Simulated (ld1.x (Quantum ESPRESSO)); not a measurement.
**Transferability test, PAW potential for protactinium (Pa)**

ld1.x (Quantum ESPRESSO) 7.5 input, shortened:

```
&input
   title='Pa', zed=91., rel=2, dft='PZ', iswitch=3,
   config='[Rn] 5f2 6d1 7s0.5 7p0', rel_dist='average'
 /
 &inputp
   pseudotype=3, lpaw=.true., tm=.true., lloc=-1, rcloc=1.45,
   nlcc=.true., new_core_ps=.true., rcore=1.00,
   which_augfun='BESSEL', rmatch_augfun=1.55
 /
8
6S  1  0   2.00   0.00  1.90  2.25  0.0
7S  2  0   0.50   0.00  1.90  2.25  0.0
6P  2  1   6.00   0.00  2.55  2.95  0.0
7P  3  1   0.00   0.00  2.55  2.95  0.0
6D  3  2   1.00   0.00  3.35  4.30  0.0
6D  3  2   0.00   0.15  3.35  4.30  0.0
5F  4  3   2.00   0.00  1.45  1.90  0.0
5F  4  3   0.00  -0.40  1.45  1.90  0.0
 &test
   configts(1)='5f2 6s2 6p6 6d1 7s0.5 7p0'
 /
```

Open shells are filled in proportion to 2j + 1 (rel_dist='average').

Energies are relative to the spin-unpolarised reference configuration 5f2 6s2 6p6 6d1 7s0.5 7p0; without spin polarisation the order of configurations can differ from experiment. Not all tests gave a result: test run stopped at test 4 of 7 (negative rho). The frozen-core shift is the all-electron ΔE with the core orbitals held at their reference shape minus the fully relaxed ΔE.

```csv
valence configuration,charge,ΔE all-electron (eV),error AE − PS (meV),frozen-core shift (meV)
5f2 6s2 6p6 6d1 7s2 7p0,0,-12.180,-9.3,+0.1
5f2 6s2 6p6 6d1 7s1 7p0,+1,-5.370,-1.5,-0.1
5f2 6s2 6p6 6d1 7s0 7p0,+2,6.742,-2.9,0.0
```

Levels in the configuration 5f2 6s2 6p6 6d1 7s0 7p0:

| level | all-electron (eV) | pseudo (eV) |
| --- | --- | --- |
| 5f j=5/2 | -15.585 | -15.679 |
| 5f j=7/2 | -14.859 | -14.949 |
| 6s j=1/2 | -58.568 | -58.643 |
| 6p j=1/2 | -41.591 | -41.643 |
| 6p j=3/2 | -33.264 | -33.306 |
| 6d j=3/2 | -14.591 | -14.563 |
| 6d j=5/2 | -13.945 | -13.922 |

A variational frozen-core shift is positive and of second order in the change. This column holds negative values, so the frozen-core run of ld1.x carries numerical noise or an error of first order here, and the column gives no more than the rough size of the effect.

The ghost test of this file was not conclusive.

The run behind this took 8.1 s of wall time on one thread (processor not recorded).
